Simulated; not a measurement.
Reactions of `[OH][GeH2][CH2][SiH](O)Cl`.

Gas-phase electronic energies from the program, PBE0-D4/def2-TZVP geometries. CCSD(T)/CBS is the MP2 limit (def2-TZVPP, def2-QZVPP) plus CCSD(T) − MP2 in def2-TZVPP, frozen cores. This one scheme is used for every species, atoms too. Functionals use def2-TZVPP. Open shells (•) are unrestricted, without spin–orbit coupling. Spin–orbit coupling would lower the free atoms: a little for C, Cl, O, Si; clearly for Ge. Bonds to Ge are less sure, by a few kJ/mol each and by 10 to 20 or more in all where they break to atoms, as the def2 sets lack core-valence functions. Scalar relativity is left out up to krypton. One conformer a species, not always the lowest.

```json
{"reaction": "`[OH][GeH2][CH2][SiH](O)Cl` + HCl → `O[SiH](Cl)CCl` + `[OH][GeH3]`", "CCSD(T)/CBS(def2) (kcal/mol)": "22.8"}
{"reaction": "`[OH][GeH2][CH2][SiH](O)Cl` + H₂ → `O[SiH2][CH2][GeH2][OH]` + HCl", "CCSD(T)/CBS(def2) (kcal/mol)": "?"}
{"reaction": "`[OH][GeH2][CH2][SiH](O)Cl` + `C#CC` → `CC#[C][GeH2][OH]` + `C[SiH](O)Cl`", "CCSD(T)/CBS(def2) (kcal/mol)": "-2.2"}
{"reaction": "`[OH][GeH2][CH2][SiH](O)Cl` → `[CH2][SiH](O)Cl`• + `[OH][GeH2]`•", "CCSD(T)/CBS(def2) (kcal/mol)": "89.8"}
{"reaction": "`[OH][GeH2][CH2][SiH](O)Cl` → C• + Cl• + Ge• + 7 H• + 2 O• + Si•", "CCSD(T)/CBS(def2) (kcal/mol)": "1102.9"}
{"reaction": "`[OH][GeH2][CH2][SiH](O)Cl` + CH₃OH → `C[O][GeH2][OH]` + `C[SiH](O)Cl`", "CCSD(T)/CBS(def2) (kcal/mol)": "-5.4"}
{"reaction": "`[OH][GeH2][CH2][SiH](O)Cl` + H–F → `[OH][GeH2][CH2][SiH](O)F` + HCl", "CCSD(T)/CBS(def2) (kcal/mol)": "?"}
{"reaction": "`[OH][GeH2][CH2][SiH](O)Cl` + `C=O` → `O=CC[SiH](O)Cl` + `[OH][GeH3]`", "CCSD(T)/CBS(def2) (kcal/mol)": "6.6"}
{"reaction": "`[OH][GeH2][CH2][SiH](O)Cl` + `N[SiH](O)F` → `[OH][GeH2][NH][SiH](O)F` + `C[SiH](O)Cl`", "CCSD(T)/CBS(def2) (kcal/mol)": "-5.5"}
{"reaction": "`[OH][GeH2][CH2][SiH](O)Cl` → `[OH][GeH]` + `C[SiH](O)Cl`", "CCSD(T)/CBS(def2) (kcal/mol)": "?"}
```

Problem. Fill in the missing values. (Estimate.)

Solution. Computed: `[OH][GeH2][CH2][SiH](O)Cl` + H₂ → `O[SiH2][CH2][GeH2][OH]` + HCl: +22.3 kcal/mol; `[OH][GeH2][CH2][SiH](O)Cl` + H–F → `[OH][GeH2][CH2][SiH](O)F` + HCl: -11.9 kcal/mol; `[OH][GeH2][CH2][SiH](O)Cl` → `[OH][GeH]` + `C[SiH](O)Cl`: +27.6 kcal/mol.

Largest T1 diagnostic: 0.016, for `[OH][GeH]`.

Wall-clock times of runs on species here (2 to 13 atoms): PBE0-D4/def2-TZVPP single point (20 runs), 0.05 to 6 s each on 2 to 4 threads, plus one NVIDIA H100 GPU for 4 of the runs; CCSD(T)/def2-TZVPP single point (20 runs), 0.1 s to 5.8 min each on 2 to 4 threads, plus one NVIDIA H100 GPU for 5 of the runs; MP2/def2-QZVPP single point (11 runs), 5.5 to 47 s each on 2 to 4 threads, plus one NVIDIA H100 GPU for 4 of the runs; PBE0-D4/def2-TZVP relaxation (20 runs), 0.15 s to 3.8 min each on 2 to 4 threads, plus one NVIDIA H100 GPU for 4 of the runs. They ran on various AMD EPYC, Arm Neoverse and Intel Xeon processors (where recorded). Some hosts and some GPUs were shared with other jobs. The program was a development build.
